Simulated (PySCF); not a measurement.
Start geometry of `C=N[SiH2]Br` from GFN2-xTB (Å):
```
atom  x, y, z in Å
C1     1.6026    0.0955   -0.2306
N2     0.3887   -0.0359   -0.5797
Si3   -1.1260   -0.2611    0.2076
Br4   -2.2714    1.4466   -0.5386
H5     2.3382    0.2433   -1.0125
H6     1.9328    0.1411    0.7974
H7    -1.1805   -0.1784    1.6688
H8    -1.6293   -1.4702   -0.3649
```

Task: What comes out of this run: PySCF 2.14.0, PBE0-D3(BJ)/def2-SVP geometry optimisation, gas phase?

Result: 
```
atom  x, y, z in Å
C1     1.531    0.287   -0.150
N2     0.466   -0.025   -0.752
Si3   -1.047   -0.355    0.058
Br4   -2.523    1.152   -0.627
H5     2.460    0.475   -0.720
H6     1.626    0.397    0.953
H7    -0.942   -0.252    1.548
H8    -1.522   -1.699   -0.357
```

The energy falls by 0.181 eV over 12 energy and gradient evaluations, the largest force component goes from 0.0352 to 3.8e-04 Eh/bohr, and the atoms move by 0.190 Å rms after alignment. The bond that changes most is Si3–H8 (SiH2 silicon to Si–H hydrogen), which lengthens by 0.055 Å. Bonds longer at the end by more than 0.005 Å: 6 of 7; shorter: 1. Among the angles that change most is C1–N2–Si3, from 136.8° to 123.8°. Rotational constants go from 9920, 1679, 1492 to 10978, 1571, 1442 MHz. The orientation of the end geometry is arbitrary; only internal coordinates are fixed.

The run used 98 basis functions and 79 SCF cycles in all.

No frequency check. The numbers are those of one conformer.

Timing: the PBE0-D3(BJ)/def2-SVP geometry optimisation behind this (8 atoms in its input) took 35 s of wall time on one thread of Intel Xeon 6975P-C, with a peak memory of 0.41 GiB. The host was shared, so the time is rough.
